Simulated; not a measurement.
Tc III, 41 electrons, occupied as [Kr] 4d4 4f1 (not the ground configuration). All-electron calculation, scalar-relativistic Kohn-Sham, SCAN, spin-polarised, spherical densities, finite nucleus; open shells are filled with parallel spins first (spin-orbit coupling, left out, can overturn this in heavy ions); meta-GGA in the generalised Kohn-Sham scheme; Fermi nuclear charge, rms radius 4.4112 fm. Program: a radial shooting solver on a logarithmic mesh with Libxc functionals.

Normalised radial functions P(r) = r R(r), r in bohr:

```
   r/bohr * 4s up, o 4p down, + 4f up (the largest magnitude, 1.13, reaches the edge; | marks zero, & curves that meet)
 0.003979                             &  *
 0.006278                             &   *
 0.009905                             +o   *
  0.01563                             + o   *
  0.02466                             +  o *
   0.0389                             +*    o
  0.06187                        *    +       o
  0.09761                    *        +       o
    0.154                         *   &
    0.243                  o          +          *
   0.3834                  o          +           *
   0.6097                 *           |+        o
    0.962  *                          | +                      o
    1.518              *              |   +            o
    2.395                          *  |   o  +
    3.778                             &         +
    6.009                             &         +
    9.481                             &   +
    14.96                             &
```

4s up: eigenvalue -101.40 eV, 3 radial nodes at r = 0.0434, 0.174, 0.496 bohr, <r> = 1.06 bohr, 90 % of the charge inside 1.53 bohr. 4p down: eigenvalue -68.249 eV, 2 radial nodes at r = 0.155, 0.505 bohr, <r> = 1.15 bohr, 90 % of the charge inside 1.70 bohr. 4f up: eigenvalue -6.368 eV, 0 radial nodes, <r> = 5.21 bohr, 90 % of the charge inside 7.86 bohr.

The run behind this needed 0.21 s of wall time on one thread (processor not recorded).
